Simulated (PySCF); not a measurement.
Screening by computed properties: pick the candidate that meets the target.

Species are written as SMILES; each is one conformer at its optimised geometry, gas phase, non-relativistic unless stated. Electronic properties by PySCF.

Dipoles, sizes and rotational constants follow the conformer. The torsions of the flexible species, by atom-mapped SMILES:
- `[CH:1]#[C:2][B:3]([OH:4])[O:5][CH3:6]`: C2–B3–O5–C6 0°, H–O4–B3–C2 180°
- `[CH3:1][c:2]1[cH:3][cH:4][c:5]([Se:6][C:7]#[N:8])[cH:9][cH:10]1`: C4–C5–Se6–C7 -1°
- `[CH3:1][N:2]([CH3:3])[C:4](=[O:5])[CH:6]1[CH2:7][CH2:8]1`: C1–N2–C4–O5 -5°, N2–C4–C6–C7 -155°
- `[O:1]=[S:2](=[O:3])([OH:4])[C:5]([F:6])([F:7])[C:8]([F:9])([F:10])[F:11]`: O1–S2–C5–F6 162°, S2–C5–C8–F9 -72°, H–O4–S2–O1 -18°
- `[NH2:1][B:2]([NH2:3])[Cl:4]`: H–N1–B2–N3 0°, H–N1–B2–N3 180°, H–N3–B2–N1 180°, H–N3–B2–N1 0°
- `[CH3:1][C:2]#[C:3][B:4]([OH:5])[OH:6]`: H–O5–B4–C3 0°, H–O6–B4–C3 180°

The conformers of `O=CN1CCCCC1` aren't listed.

**Question.** Wanted: lowest triplet excitation (Tamm–Dancoff) between 3 eV and 5 eV (TDA CAM-B3LYP/def2-SVPD) and electronic spatial extent ⟨r²⟩ about the centre of nuclear charge below 600 bohr² (CAM-B3LYP/def2-SVPD), at PBE0-D3(BJ)/def2-SVP geometries. Which candidate meets both?
A. `O=S(=O)(O)C(F)(F)C(F)(F)F`
B. `C#CB(O)OC`
C. `C[C@@H](Cl)C#[O+]`
D. `NB(N)Cl`
E. `Cc1ccc([Se]C#N)cc1`
F. `CN(C)C(=O)C1CC1`
G. `[O+]1[BH2-]OC=CC=1`

**Answer.** C. Computed values:
```
                  species  lowest triplet excitation (Tamm–Dancoff)  electronic spatial extent ⟨r²⟩ about the centre of nuclear charge
       [O+]1[BH2-]OC=CC=1                                   2.50 eV                                                          457 bohr²
       Cc1ccc([Se]C#N)cc1                                   3.86 eV                                                         2380 bohr²
        C[C@@H](Cl)C#[O+]                                   4.60 eV                                                          528 bohr²
                C#CB(O)OC                                   4.79 eV                                                          625 bohr²
          CN(C)C(=O)C1CC1                                   5.16 eV                                                         1097 bohr²
                  NB(N)Cl                                   6.09 eV                                                          397 bohr²
O=S(=O)(O)C(F)(F)C(F)(F)F                                   7.64 eV                                                         1521 bohr²
```

**Question.** Wanted: HOMO–LUMO gap between 9.3 eV and 10 eV (CAM-B3LYP/def2-SVPD) and dipole moment below 2.3 D (CAM-B3LYP/def2-SVPD), at PBE0-D3(BJ)/def2-SVP geometries. Which candidate meets both?
A. `[BH2-]1OC=CC=[O+]1`
B. `FC(C(F)(F)F)(S(=O)(=O)O)F`
C. `C#CC#CCC#CC`
D. `CC#CB(O)O`
E. `C#CB(O)OC`

**Answer.** D. Computed values:
| species | HOMO–LUMO gap | dipole moment |
| --- | --- | --- |
| [BH2-]1OC=CC=[O+]1 | 6.87 eV | 4.61 D |
| C#CC#CCC#CC | 8.84 eV | 1.22 D |
| CC#CB(O)O | 9.72 eV | 2.03 D |
| C#CB(O)OC | 10.24 eV | 1.87 D |
| FC(C(F)(F)F)(S(=O)(=O)O)F | 11.60 eV | 2.63 D |

**Question.** Wanted: smallest rotational constant between 2.3 GHz and 3 GHz (PBE0-D3(BJ)/def2-SVP) and static isotropic polarisability below 70 au (CAM-B3LYP/def2-SVPD), at PBE0-D3(BJ)/def2-SVP geometries. Which candidate meets both?
A. `O=S(=O)(O)C(F)(C(F)(F)F)F`
B. `C#CB(O)OC`
C. `B(Cl)(N)N`
D. `CN(C)C(=O)C1CC1`
E. `Cc1ccc([Se]C#N)cc1`
F. `C#CC#CCC#CC`
G. `[BH2-]1OC=CC=[O+]1`

**Answer.** G. Computed values:
| species | smallest rotational constant | static isotropic polarisability |
| --- | --- | --- |
| Cc1ccc([Se]C#N)cc1 | 0.430 GHz | 124.3 au |
| C#CC#CCC#CC | 0.622 GHz | 100.0 au |
| O=S(=O)(O)C(F)(C(F)(F)F)F | 0.791 GHz | 59.7 au |
| CN(C)C(=O)C1CC1 | 1.152 GHz | 82.7 au |
| C#CB(O)OC | 1.881 GHz | 56.0 au |
| [BH2-]1OC=CC=[O+]1 | 2.788 GHz | 57.7 au |
| B(Cl)(N)N | 3.061 GHz | 45.8 au |

**Question.** Wanted: HOMO energy above -8 eV (CAM-B3LYP/def2-SVPD) and vertical ionisation energy below 9.5 eV (ΔSCF CAM-B3LYP/def2-SVPD), at PBE0-D3(BJ)/def2-SVP geometries. Which candidate meets both?
A. `O=CN1CCCCC1`
B. `Cc1ccc([Se]C#N)cc1`
C. `C[C@@H](Cl)C#[O+]`
D. `C#CB(O)OC`
E. `CC#CB(O)O`
F. `[BH2-]1OC=CC=[O+]1`
G. `B(Cl)(N)N`

**Answer.** B. Computed values:
```csv
species,HOMO energy,vertical ionisation energy
C[C@@H](Cl)C#[O+],-16.03 eV,17.27 eV
C#CB(O)OC,-9.66 eV,10.74 eV
CC#CB(O)O,-9.08 eV,10.09 eV
B(Cl)(N)N,-8.89 eV,9.86 eV
O=CN1CCCCC1,-8.39 eV,9.05 eV
[BH2-]1OC=CC=[O+]1,-8.27 eV,9.17 eV
Cc1ccc([Se]C#N)cc1,-7.92 eV,8.56 eV
```

Wall-clock times with 8 to 19 atoms in the input: PBE0-D3(BJ)/def2-SVP geometry optimisation (7 runs), 9.1 s to 2.1 min each; TDDFT CAM-B3LYP/def2-SVPD (10 runs), 28 s to 8 min each. They ran on 1 to 2 threads of AMD EPYC 7B13 (where recorded). Each time covers all that its run computed. Some hosts were shared, so the times are rough.
